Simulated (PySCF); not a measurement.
Static response to an electric field

cis-Ti(OMe2)2F4, C4H12F4O2Ti (singlet state).
Cartesian coordinates in Å at the PBE0-D3(BJ)/def2-SVP level; atoms count from 1:
```xyz
23
C4H12F4O2Ti angstrom
Ti    -0.9975    0.0129   -1.2115
O     -1.0796   -0.0065    1.0459
C     -1.9616   -0.9247    1.6576
C     -0.7800    1.1159    1.8454
H     -2.0610   -1.7783    0.9787
H     -2.9487   -0.4620    1.8268
H     -1.5446   -1.2653    2.6204
H     -1.6956    1.6853    2.0804
H     -0.3024    0.7897    2.7850
H     -0.1012    1.7538    1.2718
F     -0.6411    0.0218   -2.9177
O      1.2299    0.0091   -0.8382
C      2.0092    0.9275   -1.5764
C      1.9414   -1.1359   -0.4231
H      1.3755    1.7973   -1.7795
H      2.3453    0.4774   -2.5257
H      2.8865    1.2386   -0.9845
H      2.3244   -1.6966   -1.2929
H      2.7869   -0.8377    0.2199
H      1.2445   -1.7715    0.1311
F     -2.7397    0.0195   -1.2024
F     -0.6850    1.7450   -0.8749
F     -0.7485   -1.7254   -0.8579
```

Level: CAM-B3LYP/def2-SVPD (PySCF), static field, nuclei fixed, core orbitals frozen in the response. The polarisability tensor in these axes (au):

```
x   98.75  1.84 -4.78
y    1.84 92.39 -1.49
z   -4.78 -1.49 96.75
```

Question: Diagonalise the tensor; give its mean and Δα, where Δα² is half the sum of the squared differences of the eigenvalues.

Answer: Principal values 91.87, 92.87 and 103.16 au; mean 95.96 au = 14.22 Å³ = 15.82 × 10⁻⁴⁰ C²·m²/J; Δα = 10.82 au (11 % of the mean).

Question: What is the dipole moment, and where does it point?

Answer: (3.68, -0.06, 4.48) D, 5.79 D in size, pointing from the negative to the positive side. Measured along this direction, the outermost atoms are F21 and F11 at the negative end and H9 and H19 at the positive end.

Question: Find the Langevin capture rate constant for NO+ (29.998 u) meeting this molecule (216.025 u), k = 2.342 × 10⁻⁹ cm³/s × √(α in Å³ / reduced mass in u).

Answer: The reduced mass is 26.34 u, so k = 1.72 × 10⁻⁹ cm³/s. The formula leaves out the permanent dipole, which adds to the capture rate.

Question: What are the principal values of the traceless quadrupole moment, Θ = ½Σq(3rr − r²1), about the centre of nuclear charge?

Answer: -7.75, -5.73, 13.48 D·Å. The values depend on the origin, since the dipole doesn't vanish. The electronic extent ⟨r²⟩ about the same centre is 2048 bohr², a root-mean-square distance of 2.28 Å for the 110 electrons.

Question: Form Σ f/ω² (atomic units) for the 15 lowest TDDFT singlets, given as eV and f, and set it beside the mean polarisability, which is this sum over all singlets: 5.77, 0.0074; 5.90, 0.0078; 6.01, 0.0029; 6.14, 0.0012; 6.26, 0.0003; 6.38, 0.0014; 6.80, 0.0001; 6.82, 0.0011; 6.95, 0.0002; 7.01, 0.0031; 7.07, 0.0005; 7.15, 0.0010; 7.18, 0.0001; 7.19, 0.0036; 7.24, 0.0023.

Answer: They add up to 0.63 au, 0.7 % of the 95.96 au; the largest single term is 0.17 au, from the state at 5.90 eV. Terms in order: 0.17, 0.17, 0.06, 0.02, 0.01, 0.03, 0.00, 0.02, 0.00, 0.05, 0.01, 0.01, 0.00, 0.05, 0.03 au. Higher excitations give the rest. The strengths listed sum to 0.033.

Question: Give the principal axes and the span of the nuclei along them.

Answer: Largest value along (0.76, 0.21, -0.62), where the nuclei span 6.90 Å; middle along (0.63, 0.00, 0.78), 4.64 Å; least along (-0.17, 0.98, 0.13), 4.43 Å. The response follows the extents in order.

Question: Rayleigh depolarisation ratio (linearly polarised light, static tensor)?

Answer: ρ = 3Δα²/(45ᾱ² + 4Δα²) = 351.2/(414415 + 468.3) = 0.000847.

Isolated species at its PBE0-D3(BJ)/def2-SVP geometry, gas phase.

The run behind these numbers computed excited states as well. Hardware: 2 threads, Intel Xeon Platinum 8259CL at 2.50 GHz (x86_64), no GPU, on a shared host. Cost: 3.2 min wall, 6.7 min CPU (grids of density and orbitals included), 2.9 GiB resident at most.
